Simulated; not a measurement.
Consider the formal exchange of groups at the Al–S bond: `[CH3][AlH][SH]` + `CCBCN` → `CC[BH][AlH][CH3]` + `NCS`.

Gas-phase electronic energies from the program, PBE0-D4/def2-TZVP geometries. CBS: MP2 limit from def2 TZ/QZ plus the TZ coupled-cluster correction, frozen cores. This one scheme is used for every species. DFT in def2-TZVPP. Each species was taken in one conformer, which may not be the lowest.

`[CH3][AlH][SH]`:

Z-matrix (Å, degrees):
```
C
Al 1 1.943
H 1 1.092 2 112.5
H 1 1.095 2 110.7 3 120.9
H 1 1.095 2 110.8 3 -121.0
S 2 2.188 1 118.2 3 -0.6
H 2 1.585 1 124.4 3 179.4
H 6 1.344 2 93.8 1 -180.0
```

`CCBCN`:

Z-matrix (Å, degrees):
```
C
C 1 1.523
H 1 1.093 2 112.0
H 1 1.093 2 111.4 3 -120.2
H 1 1.093 2 111.4 3 120.2
B 2 1.560 1 118.8 3 180.0
H 2 1.100 1 110.7 3 55.3
H 2 1.102 1 110.5 3 -57.5
C 6 1.555 2 123.2 1 -0.7
H 6 1.205 2 117.7 1 -178.0
N 9 1.452 6 116.1 2 169.4
H 9 1.114 6 102.9 2 -64.9
H 9 1.099 6 109.4 2 44.5
H 11 1.011 9 111.0 6 41.7
H 11 1.011 9 112.2 6 162.4
```

`CC[BH][AlH][CH3]`:

```xyz
15

C    -0.135    2.095    0.333
C    -1.375    1.182    0.229
B    -0.953    0.093   -0.815
Al   -0.166   -1.834   -0.362
C     1.723   -2.093    0.110
H     0.102    2.560   -0.627
H    -0.309    2.894    1.057
H     0.752    1.545    0.662
H    -2.220    1.788   -0.113
H    -1.618    0.802    1.225
H    -1.000    0.458   -1.966
H    -1.128   -3.114   -0.383
H     1.932   -1.626    1.081
H     2.009   -3.144    0.182
H     2.388   -1.606   -0.611
```

`NCS`:

Cartesian coordinates in Å:
```
N -0.743 -0.102 0.857
C 0.487 0.066 0.118
S 0.641 -1.103 -1.256
H -0.760 0.517 1.659
H -1.545 0.116 0.279
H 1.326 -0.170 0.777
H 0.663 1.069 -0.287
H -0.071 -0.394 -2.146
```

| species | PBE0-D4 energy (Eh) |
| --- | --- |
| `[CH3][AlH][SH]` | -681.51403 |
| `CCBCN` | -199.75668 |
| `CC[BH][AlH][CH3]` | -387.33801 |
| `NCS` | -493.85023 |

Work out ΔE.

ΔE = (-387.33801) + (-493.85023) − (-681.51403) − (-199.75668) = 0.08247 Eh = +51.8 kcal/mol. CCSD(T)/CBS gives +52.1 kcal/mol.

Largest T1 diagnostic among the species: 0.010.

From PBE to PBE0 (25 % exact exchange), in def2-TZVPP and without D4, ΔE moves by +1.4 kcal/mol.

Wall-clock times of runs on species here (8 to 15 atoms): PBE0-D4/def2-TZVPP single point (4 runs), 1.8 to 4.1 s each on 2 to 4 threads; PBE0-D4/def2-TZVP relaxation (4 runs), 16 to 93 s each on 2 to 4 threads; PBE0-D4/def2-TZVP vibrational analysis (2 runs), 53 s to 2.4 min each on 2 threads; CCSD(T)/def2-TZVPP single point (4 runs), 24 s to 19 min each on 2 to 4 threads. They ran on Arm Neoverse V1 or Arm Neoverse V2 (where recorded). Some hosts were shared, so the times are rough. The program was a development build.
